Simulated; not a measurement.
Values are calculated unless marked as measured or tabulated.
N2+, 5 electrons, occupied as [He] 2s2 3p1 (not the ground configuration). Level of theory: non-relativistic Kohn-Sham, PBEsol, spin-polarised, spherical densities, point nucleus; open shells are filled with parallel spins first (a radial shooting solver on a logarithmic mesh with Libxc functionals).

Unscreened Slater integrals over Kohn-Sham orbitals (eV). They are taken over the spin-up orbitals. Empty in this configuration: 2p.

integral,value
"F0(3p,3p)",7.5017
"F2(3p,3p)",3.8914
"F0(3p,2s)",9.8154
"G1(3p,2s)",0.71946
"F0(3p,1s)",11.228
"G1(3p,1s)",0.71235
"F0(3p,2p)",9.9405
"F2(3p,2p)",2.2012
"G0(3p,2p)",0.88512
"G2(3p,2p)",0.92869
"F0(2s,2s)",22.012
"F0(2s,1s)",30.879
"G0(2s,1s)",2.6048
"F0(2s,2p)",22.636
"G1(2s,2p)",13.701
"F0(1s,1s)",111.66
"F0(1s,2p)",32.654
"G1(1s,2p)",4.3405
"F0(2p,2p)",23.587
"F2(2p,2p)",11.099

Derived for the open shells (J is the average intra-shell exchange parameter used in DFT+U). 3p: J = F2/5 = 0.7783 eV.

Run time: the calculation behind this took 0.12 s (wall time) on one thread (processor not recorded).
